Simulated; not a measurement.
Species: Pb I. Configuration: [Hg] 6p2.

Calculated with a radial shooting solver on a logarithmic mesh with Libxc functionals: non-relativistic Kohn-Sham, PBE, spin-polarised, spherical densities, point nucleus; open shells are filled with parallel spins first (spin-orbit coupling, left out, can overturn this in heavy ions); relativity is left out, which matters for an element this heavy.

Energy parts (eV):
part                       energy
total                  -531376.82
kinetic                 531253.29
electron-nucleus      -1264538.51
Hartree                 211781.89
exchange-correlation     -9873.49

Orbitals (lengths in bohr, moments of r in powers of bohr; <r^-3> diverges for s and p1/2):
orbital  occ.  eigenvalue (eV)  <r^-3>
1s up       1        -78995.46       -
1s down     1        -78995.45       -
2s up       1        -13308.89       -
2s down     1        -13308.89       -
2p up       3        -12816.11   19610
2p down     3        -12816.09   19610
3s up       1        -3172.252       -
3s down     1        -3172.244       -
3p up       3        -2937.804    4312
3p down     3        -2937.793    4312
3d up       5        -2500.253   772.5
3d down     5        -2500.244   772.5
4s up       1        -701.8607       -
4s down     1        -701.8437       -
4p up       3        -598.9480    1039
4p down     3        -598.9294    1039
4d up       5        -408.9791   166.1
4d down     5        -408.9593   166.1
4f up       7        -151.6875   38.02
4f down     7        -151.6653   38.03
5s up       1        -114.3342       -
5s down     1        -114.2849       -
5p up       3         -79.8814   192.3
5p down     3         -79.8258   192.4
5d up       5         -24.4066   20.33
5d down     5         -24.2424   20.51
6s up       1          -9.8743       -
6s down     1          -8.7627       -
6p up       2          -4.1230   12.67
6p down     0          -2.9299   12.70

The highest occupied level is 6p up at -4.123 eV. The spin density at the nucleus is -1.145 e/bohr^3 (1s -0.048, 2s 0.010, 3s 0.016, 4s -0.003, 5s 0.026, 6s -1.146). The density falls to 0.001 e/bohr^3 at r = 4.87 bohr. The electron density at the nucleus is 3.963e+05 e/bohr^3. Virial ratio -V/T = 2.00023. Summed over all electrons, <r^2> = 77.87 bohr^2, which gives a Langevin (diamagnetic) susceptibility term of -61.7 x 10^-6 cm^3/mol. Spin moment in Bohr magnetons: 2.

Cost: the run behind this took 0.3 s of wall time on one thread (processor not recorded).
